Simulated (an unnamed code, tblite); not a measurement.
Species of one formula, C$_{3}$H$_{5}$AgN$_{2}$O (singlet), each relaxed with r2SCAN-D4/def2-SVP in the unnamed code.

In the def2 sets Ag takes a core potential, while STO-3G treats all electrons; there is no spin–orbit coupling. The xTB rows come from tblite. Correlated methods freeze 6 core orbitals; core or outer-core shells of Ag are correlated, in sets that lack core-valence functions.

A: At CCSD(T)/def2-SVP, MP2/def2-TZVP the test of the restricted singlet for broken spin symmetry was undecided. B: At CCSD(T)/def2-SVP, MP2/def2-TZVP the test of the restricted singlet for broken spin symmetry was undecided.

Other spin states weren't relaxed.

A: Ag(pzH)(OH) (C₃H₅AgN₂O)

```csv
atom,x (Å),y (Å),z (Å)
Ag1,1.453,-1.511,-0.834
C2,-0.608,-0.213,1.134
C3,-1.358,0.967,1.301
C4,-1.011,1.765,0.220
N5,0.144,-0.141,0.029
N6,-0.115,1.062,-0.509
O7,2.788,-2.728,-1.615
H8,-0.570,-1.108,1.753
H9,-2.055,1.207,2.100
H10,-1.329,2.762,-0.080
H11,0.353,1.329,-1.369
H12,2.309,-3.391,-2.131
```

B: Ag(IH)(OH) (C3H5AgN2O)

```xyz
12

Ag   -0.500    0.717   -2.068
C    -0.023    0.110   -0.206
C     0.902   -0.003    1.882
C     0.087   -1.087    1.739
N     0.813    0.697    0.692
N    -0.456   -0.989    0.470
O    -0.890    1.410   -3.872
H     1.306    1.558    0.483
H     1.523    0.317    2.714
H    -0.144   -1.899    2.423
H    -1.107   -1.648    0.060
H    -1.511    0.819   -4.319
```

**Question.** Estimate their order by electronic energy at ωB97M-V/def2-TZVP, counted from the lowest.

**Answer.** B (0.0) < A (23.9), in kJ/mol.

**Question.** Do the other levels pick the same lowest one?

**Answer.** Not GFN1-xTB, GFN2-xTB. Energies above each level's lowest (kJ/mol):

```tsv
level	A	B
GFN1-xTB	0.0	8.8
GFN2-xTB	0.0	8.4
HF/STO-3G	38.1	0.0
HF/def2-SVP	18.5	0.0
HF/def2-TZVP	19.2	0.0
PBE-D4/def2-SVP	20.1	0.0
PBE-D4/def2-TZVP	22.2	0.0
r2SCAN-D4/def2-TZVP	23.7	0.0
r2SCANh-D4/def2-TZVP	23.8	0.0
PBE0-D4/def2-SVP	20.8	0.0
PBE0-D4/def2-TZVP	22.7	0.0
BHLYP-D4/def2-TZVP	20.2	0.0
ωB97M-V/def2-TZVP	23.9	0.0
MP2/def2-SVP	15.1	0.0
MP2/def2-TZVP	21.4	0.0
CCSD/def2-SVP	20.2	0.0
CCSD(T)/def2-SVP	19.1	0.0
```
Point groups (tolerance 0.1 Å): A not assigned, B Cs.

Run times (inputs of 12 atoms), wall time, on Arm Neoverse V2: PBE0-D4/def2-SVP single point in the unnamed code (2 runs), 1.9 s each on 4 threads; BHLYP-D4/def2-TZVP single point in the unnamed code (2 runs), 3.9 s each on 4 threads; MP2/def2-TZVP single point in the unnamed code (2 runs), 4 to 4.2 s each on 4 threads; r2SCANh-D4/def2-TZVP single point in the unnamed code (2 runs), 6.5 s each on 4 threads; CCSD(T)/def2-SVP single point in the unnamed code (2 runs), 46 to 47 s each on 4 threads. The hosts were shared, and the unnamed code was a development build.
